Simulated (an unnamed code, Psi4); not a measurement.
# Ligand exchange: CH7FSi2 + C3H3FO3 → Si2H4F2 + C4H6O3

Gas-phase species: CH7FSi2 `C[SiH2][SiH2]F`, singlet; C3H3FO3 `O=C1OCC(F)O1`, singlet; Si2H4F2 `F[SiH2][SiH2]F`, singlet; C4H6O3 (propylene carbonate) `CC1COC(=O)O1`, singlet. The partners trade CH3 for F: Si–CH3 and C–F bonds give way to Si–F and C–CH3.

Shapes, held fixed at every level: PBE0-D4/def2-TZVP. Flexible molecules stand in one conformer, not always the lowest. Programs: the unnamed code. Electronic energies: no zero-point or thermal term.

| level | kind | ΔE (kJ/mol) | less CCSD(T)/CBS estimate |
| --- | --- | --- | --- |
| r2SCAN-D4/def2-TZVPP | meta-GGA | -133.7 | +14.8 |
| B3LYP-D4/def2-TZVPP | global hybrid | -139.5 | +9.0 |
| PBE0-D4/def2-TZVPP | global hybrid | -130.6 | +17.9 |
| wB97X-V/def2-TZVPP | range-separated hybrid | -136.9 | +11.6 |
| B2PLYP/def2-TZVPP | double hybrid | -144.3 | +4.2 |
| CCSD(T)/def2-TZVPP | coupled cluster or CI | -142.7 | +5.8 |
| CCSD/def2-TZVPP | coupled cluster or CI | -145.2 | +3.3 |
| CCSD(T)/CBS estimate | coupled cluster or CI | -148.5 | 0.0 |

The highest level, CCSD(T)/CBS estimate, gives ΔE = -148.5 kJ/mol; the levels span -148.5 to -130.6. The column of differences is taken from that level and isn't an error. No measured value is set beside it here. The CBS estimate extrapolates MP2 from def2-TZVPP and def2-QZVPP and adds CCSD(T) − MP2 in the triple-zeta set, cores frozen. CCSD(T)/CBS estimate lies outside the range of the other correlated levels here, so it shouldn't be taken on trust.
